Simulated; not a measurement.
Gas-phase electronic energies from the program, PBE0-D4/def2-TZVP geometries. CCSD(T)/CBS adds triple-zeta CCSD(T) − MP2 to the extrapolated MP2 energy (def2 sets, frozen cores). Functionals use def2-TZVPP. For Ge outer-core shells are correlated without core-valence functions, which leaves a few kJ/mol of doubt a bond. Scalar relativity is left out up to krypton. Each species was taken in one conformer, which may not be the lowest.

`O[SiH2][S][GeH3]` + `C[SiH](O)F` → `C[SiH](F)O[SiH2]O` + `[SH][GeH3]`  (ligand exchange at the Si–S bond)

`O[SiH2][S][GeH3]`:

```xyz
10

O     0.605   -0.760   -2.204
Si    0.977   -0.955   -0.617
S    -0.731   -1.225    0.628
Ge   -1.021    0.901    1.224
H    -0.042   -0.092   -2.435
H     1.727    0.222   -0.100
H     1.791   -2.187   -0.556
H     0.080    1.330    2.203
H    -2.404    0.970    1.884
H    -0.982    1.796   -0.027
```

`C[SiH](O)F`:

Cartesian coordinates in Å:
```
C 1.006 -0.548 -0.150
Si -0.586 0.165 0.468
O -1.088 1.460 -0.394
F -1.686 -0.996 0.389
H 1.303 -1.406 0.458
H 1.805 0.196 -0.105
H 0.914 -0.889 -1.185
H -0.525 0.628 1.869
H -1.143 1.390 -1.348
```

`C[SiH](F)O[SiH2]O`:

```xyz
13

C    -0.999    1.775    0.227
Si   -0.583    0.219    1.125
F    -1.717   -0.868    0.799
O     0.842   -0.401    0.644
Si    1.510   -1.193   -0.623
O     0.446   -1.355   -1.859
H    -1.036    1.595   -0.851
H    -0.245    2.543    0.419
H    -1.969    2.163    0.545
H    -0.540    0.374    2.595
H     2.628   -0.389   -1.158
H     1.962   -2.516   -0.127
H    -0.299   -1.946   -1.737
```

`[SH][GeH3]`:

Z-matrix (Å, degrees):
```
Ge
S 1 2.224
H 1 1.536 2 110.4
H 1 1.533 2 104.8 3 119.2
H 1 1.536 2 110.4 3 -121.7
H 2 1.343 1 94.6 3 60.6
```

```tsv
level	ΔE (kJ/mol)
PBE-D4	-43.6
PBE0-D4	-49.1
ωB97X-V	-60.0
r2SCAN	-55.5
PBE0	-49.4
CCSD(T)/def2-TZVPP	-61.6
SCS-MP2/def2-QZVPP	-62.0
HF/CBS(def2)	-84.0
```

(1) What does CCSD(T)/CBS give? (Estimate.)

Largest T1 diagnostic among the species: 0.012.

Results:

(1) The program gave: -57.8 kJ/mol. The listed levels differ from it by 14.2, 8.7, -2.2, 2.3, 8.4, -3.8, -4.2, -26.2 kJ/mol.

From PBE to PBE0 (25 % exact exchange), in def2-TZVPP and without D4, ΔE moves by −5.3 kJ/mol. In def2-TZVPP, CCSD(T) changes the Hartree–Fock value by +19.9 kJ/mol (the triples alone add +4.2 kJ/mol) and MP2 changes it by +24.7 kJ/mol.

CCSD(T)/CBS has its own doubt, a few kJ/mol and more with outer-core shells, so smaller differences from it don't rank the levels.

Wall times of runs on species here (6 to 13 atoms): PBE-D4/def2-TZVPP single point (4 runs), 1.4 to 4.3 s each on 2 to 4 threads, plus one NVIDIA H100 GPU for one of the runs; wB97X-V/def2-TZVPP single point (4 runs), 3.1 to 6.5 s each on 2 to 4 threads, plus one NVIDIA H100 GPU for one of the runs; PBE0-D4/def2-TZVP relaxation (4 runs), 8.5 to 97 s each on 2 to 4 threads, plus one NVIDIA H100 GPU for one of the runs; PBE0-D4/def2-TZVP vibrational analysis (3 runs), 33 s to 1.8 min each on 2 to 4 threads. They ran on AMD EPYC 7R13 or Intel Xeon Platinum 8581C (where recorded). Some hosts and some GPUs were shared, and the program was a development build.
